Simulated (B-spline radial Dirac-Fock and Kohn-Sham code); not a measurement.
## The N6-O45O45 Auger spectrum of Am²⁺

System: americium as Am²⁺, [Rn] 5f7.

These are calculated numbers from a radial B-spline solver; the model is multi-electron Dirac-Fock with separately optimised hole states, Breit and Lamb-shift corrections added in first order. The two-hole levels come from diagonalising the Coulomb interaction among the jj configurations; intensities are independent-particle Coulomb rates. Kinetic energies are from the vacuum level. Electron correlation is not included. Open outer shells are spectators and are not coupled to the holes.

```tsv
kinetic energy (eV)	J	leading jj holes (weight)	leading LS term (weight)	intensity (%)
174.7	0	O4O4 (0.97)	¹S0 (0.58)	10.6
180.3	2	O4O4 (0.98)	³F2 (0.55)	21.3
188.1	4	O4O5 (0.98)	¹G4 (0.89)	43.4
188.6	1	O4O5 (1.00)	³P1 (1.00)	2.3
189.6	2	O4O5 (0.98)	³P2 (0.51)	4.4
191.6	3	O4O5 (1.00)	³F3 (1.00)	8.0
195.2	0	O5O5 (0.97)	³P0 (0.58)	0.6
199.3	2	O5O5 (1.00)	¹D2 (0.49)	5.8
201.3	4	O5O5 (0.98)	³F4 (0.89)	3.5
```

The strongest line, by its leading LS label ¹G4, lies at 188.1 eV. The mean weight of the leading component is 0.98 in jj and 0.72 in LS coupling, so jj labels describe these levels better.
